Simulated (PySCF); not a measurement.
## Radial density of At⁺ (astatine, charge +1)

UHF, [Xe] 4f14 5d10 6s2 6p4, high-spin 3P determinant. Calculation: PySCF 2.14, in aug-cc-pVQZ-PP with ECP60MDF; scalar relativity through the core potential. This is the valence pseudo-density: the core potential removes the inner electrons and smooths the orbitals near the nucleus.

| r (bohr) | 4πr²ρ (e/bohr) | 4πr²(ρα − ρβ) |
| --- | --- | --- |
| 0.00475 | 1.197e-05 | 0.0000 |
| 0.00799 | 2.948e-05 | 0.0000 |
| 0.0134 | 6.343e-05 | 0.0000 |
| 0.0226 | 0.0001200 | 0.0000 |
| 0.0380 | 0.0001887 | 0.0000 |
| 0.0640 | 0.0003367 | 0.0000 |
| 0.108 | 0.001346 | 0.0000 |
| 0.181 | 0.01320 | 0.0002 |
| 0.304 | 0.2856 | 0.0041 |
| 0.512 | 7.137 | 0.1021 |
| 0.861 | 24.21 | 0.0690 |
| 1.45 | 8.918 | 0.4315 |
| 2.44 | 3.009 | 1.0430 |
| 4.10 | 0.3362 | 0.1383 |
| 6.89 | 0.002573 | 0.0007 |

Energies and moments cover only the electrons outside the core potential. Spin-orbit coupling is strong in this species (close to jj coupling), so the high-spin LS determinant is a model state, not a physical level.
